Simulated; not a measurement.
Exchange energies: the exact (Fock) value of the Kohn-Sham orbitals and density-functional approximations, as 100 (|E| - |E exact|)/|E exact|, negative where the magnitude is too small. Species: Sb [Kr] 4d10 5s2 5p3; No [Rn] 5f14 7s2; P3+ [Ne] 3s2. Calculated with a radial shooting solver on a logarithmic mesh with Libxc functionals: non-relativistic Kohn-Sham, exchange-only LDA, spin-polarised, spherical densities, point nucleus. Every spin shell is full or empty, so the densities are truly spherical. Functionals are evaluated on that one density, not self-consistently.

functional             Sb        No       P3+
exact (hartree)  -163.596  -511.504  -21.5604
LDA                 -4.81     -3.35     -8.23
B88                 +0.03     +0.10     +0.08
RPBE                -0.24     -0.19     +0.15
OPTX                +1.25     +2.23     +0.04
WC                  -0.85     -0.51     -1.60
SOGGA               -2.26     -1.58     -3.59
B86b                0.00     +0.03     +0.18
G96                 +0.35     +0.52     +0.14
EV93                -0.32     -0.52     +1.53
TPSS                -0.29     -0.44     +0.31
revTPSS             -0.92     -0.84     -0.36
r2SCAN              -0.10     -0.20     +0.02
MS2                 -0.59     -0.64     +0.19
TASK                -2.22     -1.63     -3.07
MVS                 +0.07     +0.05     -0.28

Timing: 3 timed runs behind this took 0.16 to 0.49 s of wall time each, on one thread (processor not recorded).
